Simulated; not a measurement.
An input meant for InMe2Br (C₂H₆BrIn) (charge 0, singlet).

```yaml
crystal:
  periodic: [false, false, false]
  atoms:
    - {symbol: In, position_ang: [-0.230388, -0.393146, -0.002170]}
    - {symbol: C, position_ang: [1.898185, -0.731418, -0.001545]}
    - {symbol: H, position_ang: [2.336460, -0.341305, 0.929559]}
    - {symbol: H, position_ang: [2.364557, -0.213284, -0.852842]}
    - {symbol: H, position_ang: [2.091784, -1.809988, -0.073431]}
    - {symbol: C, position_ang: [-1.565804, 1.298609, 0.004934]}
    - {symbol: H, position_ang: [-2.601432, 0.939771, 0.073104]}
    - {symbol: H, position_ang: [-1.438327, 1.876293, -0.923120]}
    - {symbol: H, position_ang: [-1.343177, 1.954322, 0.859967]}
    - {symbol: Br, position_ang: [-1.511858, -2.579853, -0.014465]}
basis:
  gaussian: {orbitals: STO-3G}
total_charge: 4
magnetization: {spin_polarized: true, initial_magnetization: 0}
hamiltonian: {xc: {name: BHLYP}, dispersion: d4}
scf: {lower_state_search: full}
output: {forces: true}
```

```sh
$ dft run in.yaml --threads 4 --pin off --events-out ev --progress --plain --max-ram 3916MiB
```

It prints (some lines left out):

```
Functional definition: BHLYP
754 factors; integrals over basis functions are off by at most 1.7e-4 eV
mean field evaluation 1: about -226038.0921 eV, gradient 6.0e1 eV
mean field evaluation 2: about -226038.0770 eV, gradient 6.0e1 eV
mean field evaluation 4: about -226058.7727 eV, gradient 9.1e0 eV
mean field evaluation 8: about -226059.7035 eV, gradient 2.7e-1 eV
mean field evaluation 16: about -226059.7020 eV, gradient 4.1e-4 eV
mean field evaluation 32: about -226061.3416 eV, gradient 3.0e-1 eV
mean field evaluation 64: about -226061.5009 eV, gradient 1.4e-4 eV
mean field evaluation 96: about -226046.2358 eV, gradient 3.1e1 eV
mean field evaluation 128: about -226058.4479 eV, gradient 1.2e1 eV
mean field evaluation 160: about -226044.4607 eV, gradient 4.3e1 eV
mean field evaluation 192: about -226060.6758 eV, gradient 4.2e0 eV
mean field evaluation 224: about -226050.2246 eV, gradient 2.3e1 eV
mean field evaluation 256: about -226034.6614 eV, gradient 4.1e1 eV
mean field evaluation 288: about -226050.4294 eV, gradient 2.3e1 eV
mean field -226061.96407563 eV, -8307.6239494766 hartree, gradient 1.8e-5 eV, S^2 1.735038; 21 other end points of the search recorded, 0 dependent functions left out
reference -226061.96423666 eV, -8307.6239553944 hartree; 49, 49 occupied and 12, 12 virtual orbitals, 754 factors
Total energy: -226062.16248715 eV, -8307.6312409657 hartree
Atom 0 at    -0.230388    -0.393146    -0.002170 Å, force     1.567444     2.674280     0.014979 eV/Å
Atom 1 at     1.898185    -0.731418    -0.001545 Å, force     2.928132    -0.629870     0.026181 eV/Å
Atom 2 at     2.336460    -0.341305     0.929559 Å, force    -0.543173     0.851539     1.532951 eV/Å
Atom 3 at     2.364557    -0.213284    -0.852842 Å, force    -0.505546     1.047001    -1.425999 eV/Å
Atom 4 at     2.091784    -1.809988    -0.073431 Å, force    -0.716628    -1.366300    -0.133020 eV/Å
Atom 5 at    -1.565804     1.298609     0.004934 Å, force    -1.981019     2.245435    -0.020258 eV/Å
Atom 6 at    -2.601432     0.939771     0.073104 Å, force    -0.842331    -1.293800     0.127691 eV/Å
Atom 7 at    -1.438327     1.876293    -0.923120 Å, force     1.012022    -0.048246    -1.530841 eV/Å
Atom 8 at    -1.343177     1.954322     0.859967 Å, force     1.157674     0.063469     1.428307 eV/Å
Atom 9 at    -1.511858    -2.579853    -0.014465 Å, force    -2.076576    -3.543508    -0.019990 eV/Å
Dipole moment:     0.584674     0.997772     0.005359 e Å
```

Question: What is wrong with this run?

Answer: The charge is far from what the species holds (4 typed, 0 meant). The run converged. The result belongs to that input, not to the species as meant. The unrestricted singlet has broken spin symmetry (⟨S²⟩ up to 1.74).

Time and hardware: the calculation behind this (10 atoms in its input) took 22 s of wall time on 4 threads of Arm Neoverse V2. The host was shared with other jobs. The program was a development build.
